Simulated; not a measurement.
Pa19+, configuration [Xe] 4f14 5d4. Calculated with a radial shooting solver on a logarithmic mesh with Libxc functionals: non-relativistic Kohn-Sham, LDA (Slater exchange, Perdew-Wang correlation), spin-unpolarised, spherical densities, point nucleus; relativity is left out, which matters for an element this heavy.

Normalised radial functions P(r) = r R(r), r in bohr:

r,4s,4d,5p
0.0009424,0.1241,0.0000,0.0017
0.001406,0.1772,0.0001,0.0038
0.002097,0.2475,0.0002,0.0081
0.003129,0.3337,0.0007,0.0172
0.004705,0.4272,0.0021,0.0362
0.007019,0.4941,0.0066,0.0724
0.01047,0.4771,0.0196,0.1368
0.01562,0.2912,0.0559,0.2371
0.0233,-0.1188,0.1477,0.3566
0.03505,-0.6387,0.3549,0.4156
0.05228,-0.7810,0.7064,0.2530
0.07799,-0.0440,1.0725,-0.2047
0.1164,1.0554,0.9733,-0.5815
0.1736,0.7023,-0.0870,-0.1512
0.261,-1.2731,-1.5351,0.7597
0.3894,-1.9068,-1.7685,0.3651
0.5809,-0.8133,-0.8422,-1.0825
0.8667,-0.1059,-0.1536,-1.2536
1.293,-0.0030,-0.0077,-0.3867
1.944,0.0000,-0.0001,-0.0257

4s: eigenvalue -1445.3 eV, 3 radial nodes at r = 0.0211, 0.0792, 0.203 bohr, <r> = 0.370 bohr, 90 % of the charge inside 0.527 bohr. 4d: eigenvalue -1088.2 eV, 1 radial node at r = 0.170 bohr, <r> = 0.366 bohr, 90 % of the charge inside 0.539 bohr. 5p: eigenvalue -535.31 eV, 3 radial nodes at r = 0.0667, 0.185, 0.432 bohr, <r> = 0.758 bohr, 90 % of the charge inside 1.06 bohr.

Cost: the calculation behind this took 0.1 s on one thread (processor not recorded).
